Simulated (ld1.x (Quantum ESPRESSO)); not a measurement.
**Before and after: TM potential for At**

At, norm-conserving Troullier–Martins (Kleinman–Bylander form), made with ld1.x (Quantum ESPRESSO) 7.5 (LDA (PZ), fully relativistic). Core [Xe] 4f14 5d10, reference 6s2 6p5. Waves: 6p (bound): rc 1.90 bohr; 6s (bound): rc 1.80 bohr. Local part: the s channel. Core correction: Bessel-smoothed model core inside 1.10 bohr.

Open shells are filled in proportion to 2j + 1 (rel_dist='average').

Change: all radii but the core radius scaled by about 1.18 (s 2.12, p 2.24 bohr).

Cutoffs: the cutoffs (Ry, on a coarse ladder) from which the occupation-weighted sum of valence levels, in a spherical-Bessel basis at the reference potential, stays within 10 and 1 mRy of its value at 400 Ry; they do not see the model core or the augmentation charge, which bear on the density cutoff. Errors are all-electron minus pseudo energies relative to the spin-unpolarised reference configuration.

Predict the effect on cutoff, ghosts and configuration errors.

The potential gets softer (35 Ry and 60 Ry → 30 Ry and 50 Ry); of the 7 tests that both files solve, the error grows in 1 and shrinks in 0 by more than 15 % and 0.3 meV (median size 22.8 → 20.9 meV); neither file shows a bound ghost. A larger radius leaves more room for a smooth pseudo-wave, so fewer plane waves are needed.

```tsv
quantity	base	changed
cutoff, loose	35 Ry	30 Ry
cutoff, tight	60 Ry	50 Ry
loose cutoff by channel (10 mRy a level)	p 21 Ry, s 30 Ry	p 15 Ry, s 25 Ry
bound ghosts	none	none
error for 6s2 6p4, meV [ΔE 10.92 eV]	-2.8	-2.6
error for 6s2 6p3, meV [ΔE 30.12 eV]	-23	-21
error for 6s2 6p2, meV [ΔE 58.34 eV]	-89	-80
error for 6s2 6p1, meV [ΔE 96.17 eV]	-250	-223
error for 6s2 6p5.3, meV [ΔE -1.80 eV]	-0.1	-0.1
error for 6s2 6p4.5, meV [ΔE 4.48 eV]	-0.4	-0.3
error for 6s1 6p5, meV [ΔE 24.18 eV]	-28	-38
```

Two timed runs behind this took 1.9 s of wall time each, on one thread (processor not recorded).
